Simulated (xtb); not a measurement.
C$_{2}$H$_{4}$O$_{2}$, charge +1, doublet, at a GFN2-xTB geometry (a state made from the parent by changing its charge; the spin is typed, not shown lowest), atoms displaced at random by about 0.05 Å a coordinate. Base run: xtb 6.7.1 with GFN2-xTB.

xtb was given this input:
```
$ xtb mol.xyz --gfn 2 --chrg 1 --uhf 1 --opt --json

# file mol.xyz
8

C     -1.44751281    -0.32261096     0.08083187
C      0.16178915     0.05659256     0.03672177
O      1.01515528    -0.58975465     0.57188533
O      0.14246716     1.06813562    -0.73605946
H     -1.87711762     0.30898166    -0.43282957
H     -1.38119065    -1.36170099    -0.30063999
H     -1.58241547    -0.20327784     1.19310161
H      1.99076964    -0.43566180     0.60845220
```

Variants of this job, named by their change:

| change | ΔE vs base (kcal/mol) | optimiser steps |
|---|---|---|
| base | 0.000 | 9 |
| opt level = loose | 0.003 | 7 |
| opt level = tight | 0.000 | 9 |
| opt level = extreme | 0.000 | 12 |
| opt level = lax | 0.001 | 8 |
| alpb = methanol | -66.0 | 9 |
| opt level = crude | 0.021 | 6 |
| engine = inertial | 0.008 | - |
| opt level = sloppy | 0.003 | 7 |
| opt level = vtight | 0.000 | 11 |
